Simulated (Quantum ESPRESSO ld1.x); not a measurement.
At8+, 77 electrons, occupied as [Xe] 4f14 5d9. Calculated with ld1.x of Quantum ESPRESSO 7.5: Dirac Kohn-Sham, LDA (Slater exchange, VWN5 correlation), spin-unpolarised, spherical densities, point nucleus; open shells fill j = l - 1/2 first.

Spin-orbit splittings of the eigenvalues, e(l+1/2) - e(l-1/2), with zeta = 2 splitting/(2l+1) and mean radii in bohr:

[
 {"shell": "2p", "occ.": "6", "splitting (eV)": "2598", "zeta (eV)": "1732", "<r> j=l-1/2": "0.05197", "<r> j=l+1/2": "0.06127"},
 {"shell": "3p", "occ.": "6", "splitting (eV)": "585.7", "zeta (eV)": "390.4", "<r> j=l-1/2": "0.1560", "<r> j=l+1/2": "0.1729"},
 {"shell": "3d", "occ.": "10", "splitting (eV)": "123.2", "zeta (eV)": "49.29", "<r> j=l-1/2": "0.1498", "<r> j=l+1/2": "0.1549"},
 {"shell": "4p", "occ.": "6", "splitting (eV)": "146.6", "zeta (eV)": "97.75", "<r> j=l-1/2": "0.3632", "<r> j=l+1/2": "0.3985"},
 {"shell": "4d", "occ.": "10", "splitting (eV)": "27.35", "zeta (eV)": "10.94", "<r> j=l-1/2": "0.3999", "<r> j=l+1/2": "0.4110"},
 {"shell": "4f", "occ.": "14", "splitting (eV)": "6.522", "zeta (eV)": "1.863", "<r> j=l-1/2": "0.4141", "<r> j=l+1/2": "0.4199"},
 {"shell": "5p", "occ.": "6", "splitting (eV)": "30.91", "zeta (eV)": "20.61", "<r> j=l-1/2": "0.8257", "<r> j=l+1/2": "0.9061"},
 {"shell": "5d", "occ.": "9", "splitting (eV)": "4.404", "zeta (eV)": "1.762", "<r> j=l-1/2": "1.047", "<r> j=l+1/2": "1.075"},
 {"shell": "6p", "occ.": "0", "splitting (eV)": "7.254", "zeta (eV)": "4.836", "<r> j=l-1/2": "1.771", "<r> j=l+1/2": "1.903"}
]

Run time: the calculation behind this needed 2 s of wall time on one thread (processor not recorded).
